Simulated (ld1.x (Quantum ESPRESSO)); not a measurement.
## LDA (PZ) ultrasoft dataset for americium (Am), fully relativistic all-electron reference.

ld1.x (Quantum ESPRESSO) 7.5 input, shortened:

```
&input
   title='Am', zed=95., rel=2, dft='PZ', iswitch=3,
   config='[Rn] 5f7 6d0 7s2 7p0', rel_dist='average'
 /
 &inputp
   pseudotype=3, tm=.true., lloc=-1, rcloc=1.60,
   nlcc=.true., new_core_ps=.true., rcore=0.80
 /
8
6S  1  0   2.00   0.00  1.75  1.95  0.0
7S  2  0   2.00   0.00  1.75  1.95  0.0
6P  2  1   6.00   0.00  2.50  3.10  0.0
7P  3  1   0.00   0.00  2.50  3.10  0.0
6D  3  2   0.00   0.00  3.25  4.50  0.0
6D  3  2   0.00   2.95  3.25  4.50  0.0
5F  4  3   7.00   0.00  1.00  1.05  0.0
5F  4  3   0.00   0.40  1.00  1.05  0.0
 &test
   configts(1)='5f7 6s2 6p6 6d0 7s2 7p0'
 /
```

Open shells are filled in proportion to 2j + 1 (rel_dist='average').

All-electron outer shells of the reference configuration (LDA (PZ), scalar-relativistic, ld1.x):

| shell | level (eV) | outermost node (bohr) | outermost maximum (bohr) |
| --- | --- | --- | --- |
| 5p | -232.75 | 0.39 | 0.67 |
| 5d | -111.20 | 0.41 | 0.75 |
| 6s | -51.07 | 0.73 | 1.26 |
| 6p | -23.03 | 0.83 | 1.52 |
| 7s | -4.07 | 1.66 | 3.39 |
| 5f | -2.68 | 0.41 | 0.96 |
| 6d | -1.35 | 1.01 | 2.45 |
| 7p | -1.00 | 2.15 | 5.12 |

Question: Is the overlap operator S = 1 + Σ q|β⟩⟨β| positive definite (Bessel basis up to 400 Ry)?

Answer: No: its lowest eigenvalue is -0.654, in the p1/2 channel, so the generalised eigenproblem breaks down once the basis is large enough.

Its largest configuration-test error is +1869 meV (5f7 6s2 6p6 6d0 7s0 7p0), which is poor. Test run stopped at test 3 of 7 (negative rho).

An occupied level of the Bessel-basis test differs from the generator's by 1.22 Ry, so cutoffs and ghosts were not judged. Its overlap operator is not positive definite in a basis up to 400 Ry (lowest eigenvalue p1/2 -0.65, p3/2 -0.52), so the file is unfit for use: the generalised eigenproblem breaks down once the basis is large enough, and its test numbers describe a broken file. The potential misses its own reference levels by up to 1.2 eV, so it is not fit for use.

The run behind this took 6 s of wall time on one thread (processor not recorded).
